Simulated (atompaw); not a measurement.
Plane-wave convergence, PAW (atompaw) potential for plutonium

atompaw 4.2.0.5 input, output lines left out:

```
Pu 94
LDA-PW scalarrelativistic loggrid 2001 logderivrange -10 5 376
7 7 6 5 0 0
7 1 0
6 2 0
5 3 6
0 0 0
c
c
c
c
c
v
v
c
c
c
c
v
v
c
c
v
v
c
v
3
3.00 2.20 2.50 2.85
n
n
n
y
2.65
n
bloechl sinc
4 0.5 troulliermartins
```

The pseudo-atom Hamiltonian at the reference potential is diagonalised in spherical Bessel functions j_l(qr) that vanish at 20 bohr, with q² up to the cutoff. All-electron valence levels (Ry): 6s -3.6203, 7s -0.2967, 6p -1.6566, 7p -0.0754, 5d -7.7913, 6d -0.1092, 5f -0.1563.

Task: How do the lowest levels (Ry) of each channel move with the cutoff, and are there ghosts?

Result:

```csv
cutoff (Ry),s #1,s #2,s #3,p #1,p #2,p #3,d #1,d #2,d #3,f #1,f #2,Σ f·Δε (mRy)
8,-3.4443,-0.2928,0.0045,-1.2258,-0.0611,0.0604,-7.1085,0.0210,0.1018,0.0969,0.1949,11292.1
10,-3.5622,-0.2945,0.0042,-1.4352,-0.0687,0.0576,-7.3382,0.0175,0.0978,0.0958,0.1649,7492.5
15,-3.6107,-0.2961,0.0039,-1.6359,-0.0746,0.0555,-7.6013,0.0065,0.0881,-0.0279,0.0987,2815.4
18,-3.6114,-0.2964,0.0038,-1.6510,-0.0751,0.0553,-7.7042,-0.0114,0.0776,-0.0757,0.0984,1406.7
21,-3.6129,-0.2964,0.0038,-1.6548,-0.0752,0.0553,-7.7441,-0.0314,0.0701,-0.1093,0.0982,780.5
30,-3.6184,-0.2966,0.0037,-1.6556,-0.0753,0.0553,-7.7845,-0.0871,0.0591,-0.1517,0.0980,105.7
35,-3.6198,-0.2967,0.0037,-1.6562,-0.0753,0.0553,-7.7898,-0.1029,0.0572,-0.1555,0.0980,23.8
40,-3.6202,-0.2967,0.0037,-1.6564,-0.0753,0.0553,-7.7911,-0.1080,0.0566,-0.1561,0.0980,5.0
45,-3.6202,-0.2967,0.0037,-1.6565,-0.0753,0.0553,-7.7913,-0.1089,0.0565,-0.1563,0.0980,1.0
55,-3.6203,-0.2967,0.0037,-1.6566,-0.0753,0.0553,-7.7913,-0.1091,0.0565,-0.1563,0.0980,0.1
60,-3.6203,-0.2967,0.0037,-1.6566,-0.0753,0.0553,-7.7913,-0.1091,0.0565,-0.1563,0.0980,0.1
400,-3.6203,-0.2967,0.0037,-1.6566,-0.0753,0.0553,-7.7914,-0.1091,0.0565,-0.1563,0.0980,0.0
```

Result: no extra level below or beside the all-electron valence levels (s, p, d, f tested); 10 mRy is reached at 40 Ry and 1 mRy at 50 Ry.

Cost: the atompaw run behind this took 22 s (wall time) on one thread (processor not recorded).
